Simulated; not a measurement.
```yaml
crystal:
  periodic: [false, false, false]
  atoms:
    - {symbol: Be, position_ang: [-1.476613, 0.624152, -0.054670]}
    - {symbol: Be, position_ang: [0.553900, -0.233968, 0.020087]}
    - {symbol: F, position_ang: [-0.869005, -0.813763, -0.265798]}
    - {symbol: F, position_ang: [-0.037529, 1.196871, 0.232862]}
    - {symbol: F, position_ang: [1.829227, -0.773282, 0.067519]}
basis:
  gaussian: {orbitals: cc-pVTZ-DK}
magnetization: {spin_polarized: true, initial_magnetization: 1}
hamiltonian: {xc: {name: wB97M-V}, dispersion: rvv10}
scf: {omitted_lower_state_checks: [starts]}
```

```sh
$ dft run in.yaml --threads 4 --pin off --events-out ev --progress --plain --max-ram 3916MiB
```

It prints (some lines left out):

```
Error: invalid value for `hamiltonian.dispersion`: this functional's text states its nonlocal part
```

In this input the functional holds a nonlocal dispersion part already, so the dispersion key must go. The input was rejected before any iteration.

Cost: the calculation behind this (5 atoms in its input) lasted 0.05 s of wall time on 4 threads of Arm Neoverse V1. The host was shared, and the program was a development build.
